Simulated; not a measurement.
Reactions of C₂H₆OZn (`CO[CH2][ZnH]`).

Calculated with an electronic-structure code (gas phase, PBE0-D4/def2-TZVP geometries, no zero-point term in ΔE). CCSD(T)/CBS is the MP2 limit (def2-TZVPP, def2-QZVPP) plus CCSD(T) − MP2 in def2-TZVPP, frozen cores. This one scheme is used for every species. For Ga outer-core shells are correlated without core-valence functions, which leaves a few kJ/mol of doubt a bond. Scalar relativity is left out up to krypton. Each species was taken in one conformer, which may not be the lowest.

| reaction | CCSD(T)/CBS(def2) (kJ/mol) |
| --- | --- |
| `CO[CH2][ZnH]` + H–F → `F[CH2][ZnH]` + CH₃OH | 23 |
| `CO[CH2][ZnH]` + `BS` → `B[S][ZnH]` + `COC` | -129 |
| `CO[CH2][ZnH]` + `[SiH3]OCS[SiH3]` → `[SiH3]O[CH2][ZnH]` + `COCS[SiH3]` | -9 |
| `CO[CH2][ZnH]` + `BN` → `BNCOC` + `[ZnH2]` | ? |
| `CO[CH2][ZnH]` + `CN[SiH2]Cl` → `Cl[SiH2][ZnH]` + `CNCOC` | ? |
| `CO[CH2][ZnH]` + `O[SiH2][AlH2]` → `[AlH2][SiH2][ZnH]` + `COCO` | ? |
| `CO[CH2][ZnH]` + `C=O` → `O=C[CH2][ZnH]` + CH₃OH | -109 |
| `CO[CH2][ZnH]` + `N[SiH2][GaH2]` → `C[SiH](N)[GaH2]` + `O[CH2][ZnH]` | -72 |
| `CO[CH2][ZnH]` + CH₃OH → `O[CH2][ZnH]` + `COC` | 11 |
| `CO[CH2][ZnH]` + `CC(=O)O` → `COCOC(C)=O` + `[ZnH2]` | 21 |

(1) Fill in the missing values. (An estimate is asked.)

Largest T1 diagnostic: 0.017, for `B[S][ZnH]`.

## Answers

(1) Computed: `CO[CH2][ZnH]` + `BN` → `BNCOC` + `[ZnH2]`: +16.2 kJ/mol; `CO[CH2][ZnH]` + `CN[SiH2]Cl` → `Cl[SiH2][ZnH]` + `CNCOC`: +50.0 kJ/mol; `CO[CH2][ZnH]` + `O[SiH2][AlH2]` → `[AlH2][SiH2][ZnH]` + `COCO`: +49.1 kJ/mol.

Wall times of runs on species here (2 to 15 atoms): PBE0-D4/def2-TZVPP single point (26 runs), 0.15 to 4.8 s each on 2 to 4 threads, plus one NVIDIA H100 GPU for one of the runs; PBE0-D4/def2-TZVP vibrational analysis (21 runs), 1.2 s to 2.8 min each on 2 to 4 threads. They ran on various AMD EPYC, Arm Neoverse and Intel Xeon processors (where recorded). Some hosts and some GPUs were shared, and the program was a development build.
